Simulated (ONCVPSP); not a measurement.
Plane-wave convergence, ONCV potential for Mn

- Element: manganese
- Generator: ONCVPSP 4.0.1
- Type: optimised norm-conserving Vanderbilt (ONCV)
- Functional: PBE
- Relativity: fully relativistic
- Frozen core: [Ne]
- Valence charge: 15
- Reference configuration: 3s2 3p6 3d5 4s1.75 4p0.25
- Partial waves: 3s+4s: rc 1.60 bohr, ncon 4, nbas 7, qcut 7.7 1/bohr, 2 projectors; 3p+4p: rc 1.50 bohr, ncon 3, nbas 8, qcut 8.8 1/bohr, 2 projectors; 3d: rc 1.70 bohr, ncon 4, nbas 8, qcut 7.6 1/bohr, 2 projectors, debl 0.7 Ha
- Local potential: polynomial inside 1.50 bohr (lpopt 5, dvloc0 6 Ha)
- Core correction: none

Open shells are filled in proportion to 2j + 1.

Task: For each optimised wave give the share of its norm inside rc, the residual kinetic energy above qcut (Ha) and the cutoffs (Ha) for errors of 10, 1, 0.1 and 0.01 mHa per electron.

Result:

```json
{"wave": "3s", "norm inside rc": "0.975", "residual KE": "7.7e-07", "10 mHa": "8.3", "1 mHa": "11.3", "0.1 mHa": "21.4", "0.01 mHa": "25.4"}
{"wave": "4s", "norm inside rc": "0.068", "residual KE": "3.3e-06", "10 mHa": "6.2", "1 mHa": "9.8", "0.1 mHa": "22.0", "0.01 mHa": "27.1"}
{"wave": "3p j=3/2", "norm inside rc": "0.930", "residual KE": "7.4e-07", "10 mHa": "21.3", "1 mHa": "26.8", "0.1 mHa": "31.3", "0.01 mHa": "34.8"}
{"wave": "4p j=3/2", "norm inside rc": "0.018", "residual KE": "7.3e-08", "10 mHa": "12.7", "1 mHa": "19.8", "0.1 mHa": "25.9", "0.01 mHa": "30.9"}
{"wave": "3p j=1/2", "norm inside rc": "0.934", "residual KE": "8.5e-07", "10 mHa": "21.5", "1 mHa": "27.0", "0.1 mHa": "31.5", "0.01 mHa": "35.0"}
{"wave": "4p j=1/2", "norm inside rc": "0.019", "residual KE": "9.0e-08", "10 mHa": "13.0", "1 mHa": "20.1", "0.1 mHa": "26.3", "0.01 mHa": "31.3"}
{"wave": "3d j=5/2", "norm inside rc": "0.805", "residual KE": "4.8e-04", "10 mHa": "23.3", "1 mHa": "27.5", "0.1 mHa": "69.6", "0.01 mHa": "89.2"}
{"wave": "d projector 2 j=5/2", "norm inside rc": "0.096", "residual KE": "3.1e-04", "10 mHa": "21.7", "1 mHa": "26.7", "0.1 mHa": "37.2", "0.01 mHa": "79.7"}
{"wave": "3d j=3/2", "norm inside rc": "0.808", "residual KE": "4.9e-04", "10 mHa": "23.3", "1 mHa": "27.5", "0.1 mHa": "69.9", "0.01 mHa": "89.3"}
{"wave": "d projector 2 j=3/2", "norm inside rc": "0.096", "residual KE": "3.2e-04", "10 mHa": "21.7", "1 mHa": "26.7", "0.1 mHa": "37.3", "0.01 mHa": "80.1"}
```

The occupied waves need 27 Ha and 70 Ha for 1 and 0.1 mHa. 2 of 4 tests not solved or not reliable.

The ONCVPSP run behind this took 7.5 s of wall time on one thread (processor not recorded).
